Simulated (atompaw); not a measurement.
## Pseudopotential generation for Au (Z = 79): PAW (atompaw), PBEsol, scalar-relativistic.

Input for atompaw 4.2.0.5:

```
Au 79
GGA-PBESOL scalarrelativistic loggrid 2001 logderivrange -10 5 376
6 6 5 4 0 0
6 0 0
6 1 1
0 0 0
c
c
c
c
v
v
c
c
c
v
v
c
c
v
c
2
1.80 1.70 1.45 1.25
n
n
y
0.25
n
custom rrkj gramschmidtortho besselshape
3 1 troulliermartins
1.30
1.80
1.60
1.80
0.60
0.60
PWSCFOUT
UPFDX 0.0125d0 UPFXMIN -7.d0 UPFZMESH 79.d0
END
```

Command:

```bash
atompaw < Au.input > Au.log
```

The program printed (summary file):

```
[... start of the log left out ...]
   Valence                  :     -951.54003500147394

 PAW parameters:
       lmax =            2
         rc =    1.8072034994551649
        irc =         1449
   rc_shape =    1.7106056455130134
    rc_vloc =    1.4507013409550951
    rc_core =    1.2558912458143201
   Vloc: Norm-conserving Troullier-Martins with l= 3;e=   1.0000E+00
   Projector type: RRKJ pseudization + Gram-Schmidt ortho.
   Bessel compensation charge shape zeroed at   1.7106E+00

 Number of basis functions     6
 No.   n  nodes  l      Energy         Cp coeff         Occ
  1    5    4    0   -0.8131699E+01  0.1000000E+01  0.2000000E+01
  2    6    5    0   -0.5429174E+00 -0.6889099E-01  0.0000000E+00
  3    5    3    1   -0.4559216E+01  0.1000000E+01  0.6000000E+01
  4    6    4    1   -0.1327249E+00 -0.3768895E+00  0.1000000E+01
  5    5    2    2   -0.6637543E+00  0.1000000E+01  0.1000000E+02
  6  999    3    2    0.2500000E+00  0.1503177E-02  0.0000000E+00

 Eigenvalues of overlap operator (in the basis of projectors):
    1       -1.53263582E+00
    2       -4.04220407E-02
    3        5.85136844E-01
    4        7.63187706E-01
    5        5.92613039E+00
    6        1.24271655E+01

The overlap operator has at least one negative eigenvalue!
It might be not positive definite...
Program is stopping.
This probably means that your projectors are too similar
or that your PAW basis is incomplete.
Advice: try to change your input parameters (f.i. : reference energies).
```

The run stopped because the overlap operator built from these waves and projectors is not positive definite.

The run took about 8.5 s on one core of a shared server CPU.
